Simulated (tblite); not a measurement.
Species: C₃H₅FSSi.
Structure used (GFN2-xTB), in Å, numbered top down from 1:
```
atom  x, y, z in Å
C1    -2.253   -0.498    1.573
C2    -1.684   -0.317    0.529
Si3   -0.724   -0.103   -1.031
F4    -0.574    1.491   -1.235
S5     1.248   -0.912   -0.798
C6     1.914    0.248    0.442
H7    -2.769   -0.643    2.479
H8    -1.310   -0.649   -2.230
H9     1.345    0.163    1.363
H10    2.946   -0.039    0.613
H11    1.866    1.260    0.054
```

Computed with GFN2-xTB (tblite): harmonic, unscaled wavenumbers at the GFN2-xTB geometry, gas phase. The method is semi-empirical: single wavenumbers can be off by several per cent or more. Modes of hydrogen on silicon can be 10 to 20 % off. One conformer, not necessarily the lowest.

Harmonic wavenumbers (cm⁻¹): 33.4, 89.8, 126.9, 127.3, 160.4, 217.0, 291.0, 317.9, 485.8, 590.3, 622.5, 681.5, 687.2, 703.9, 724.1, 811.5, 950.4, 963.8, 1323.4, 1452.2, 1457.7, 2207.5, 2435.7, 3032.4, 3040.3, 3060.5, 3359.3.

A = 2969, B = 1667, C = 1392 MHz; mass 119.987 u (most abundant isotopes); point group C1, symmetry number 1.

Problem. Zero-point energy?

Solution. ½Σν̃ = 14977 cm⁻¹ = 42.82 kcal/mol.

Problem. What is S at 500 K and 1 bar for an ideal gas of classical rigid rotors and harmonic oscillators?

Solution. Translation 42.86, rotation 29.78, vibration 40.05: S = 112.7 cal/(mol K).

Problem. And Cp and H(500 K) − H(0)?

Solution. Cp = 39.52 cal/(mol K), of which vibrations give 31.57 (their classical limit is 27 R = 53.7); H(500 K) − H(0) = 13.46 kcal/mol without the zero-point energy, 9.49 from vibrations.

Problem. Blend soft modes into free rotors: weight 1/[1 + (100 cm⁻¹/ν̃)⁴] for the oscillator and the rest for a rotor with moment μB/(μ + B), μ = h/(8π²ν), B = 10⁻⁴⁴ kg m². What vibrational entropy results?

Solution. 36.59 cal/(mol K) in place of 40.05, which changes −T·S at 500 K by +1.73 kcal/mol.

Problem. Which modes carry the vibrational entropy at 500 K?

Solution. 33.4 cm⁻¹: 6.64; 89.8 cm⁻¹: 4.68; 126.9 cm⁻¹: 4.00; 127.3 cm⁻¹: 3.99; 160.4 cm⁻¹: 3.54; 217.0 cm⁻¹: 2.95 cal/(mol K); the other 21 give 14.24 together.

Problem. How do the functions run with temperature in this model?

Solution. 
```csv
T (K),S (cal/(mol K)),Cp (cal/(mol K)),H − H(0) (kcal/mol),G − H(0) (kcal/mol),ln q(vib)
50,57.7,13.0,0.50,-2.38,0.63
100,68.4,18.1,1.29,-5.55,1.81
298.15,94.4,31.2,6.24,-21.90,6.48
373.15,101.8,34.9,8.72,-29.26,8.08
750,130.0,45.6,24.16,-73.31,15.01
1000,143.7,49.7,36.10,-107.57,18.81
```

q(vib) and H(0) count from the zero-point level.

Problem. What must be added to the electronic energy to get the Gibbs energy at 500 K and 1 bar?

Solution. ZPE + [H(500 K) − H(0)] − T·S = 42.82 + 13.46 − 56.34 = -0.06 kcal/mol.

Hindered rotation and anharmonicity are outside this model. Other conformers, if any are populated, would add a mixing term that is left out. The structure is chiral; the term R ln 2 for an equal mix with its mirror image is left out.

On Arm Neoverse N1, one thread, shared host with 64 logical CPUs at a one-minute load of 61, this took 0.51 s wall. This covers the Hessian and the dipole derivatives.
